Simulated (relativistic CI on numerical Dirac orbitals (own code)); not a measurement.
## What each ingredient does to the levels of Rf¹⁸⁺

Base calculation: Dirac-Coulomb-Breit CI, KLI orbitals optimised for each configuration, QED by a radiative potential, unscaled Slater integrals.

Configuration list (outside the closed core [Xe] 4f14 5d10): 5f6 6s2, 5f5 6s2 6p, 5f8, 5f7 6s, 5f6 6s 6p, 5f5 6s2 7s, 5f5 6s2 7p, 5f5 6s2 8s, 5f4 6s2 7s2, 5f3 6s2 6p 7s2, 5f4 6s 6p 7s2, 5f3 6s2 7s2 7p, 5f3 6s2 7s2 8s. Double excitations out of closed p, d and f shells are left out; levels of such configurations are missing from the list, as are those of other unlisted configurations, and high levels can miss mixing partners.

Variants: (1) only the first 3 configurations. Shifts of the energy above 5f6 6s2 5D_0, in cm⁻¹, for the lowest level and the first level of each name with at least 55 % of one term (blank where a level changes its place among those of its configuration and J or its character, or is not in the variant):

| Level | Base | Δ(1) |
| --- | --- | --- |
| 5f6 6s2 5D_0 | 0.0 | 0.0 |
| 5f6 6s2 7F_2 | 28812.8 | -11.4 |
| 5f6 6s2 7F_3 | 37302.8 | -12.5 |
| 5f6 6s2 7F_0 | 45698.1 | -10.3 |

At this charge transitions that keep the count of f electrons are usually good to a few per cent. Terms inside the open d or f shell come out 10 to 20 % too wide with unscaled integrals. Levels that differ in their count of f electrons can be misplaced by several ten thousand cm⁻¹, since the correlation energy of f electrons is missing or only estimated; rates across such gaps can be off by orders of magnitude.

Ionisation energy from one configuration of each of the two ions, the ground ones as tabulated or assumed: base 383.823 eV.

LS names give the leading component of a level, which can be under half, so a name can repeat, a term be missing and a line seem to break the LS rules.

Time and hardware: of two timed runs behind this, the shorter needed 2 s of wall time and the longer 17 s, on one thread of Arm Neoverse V1. The hosts were shared, so the times are rough.
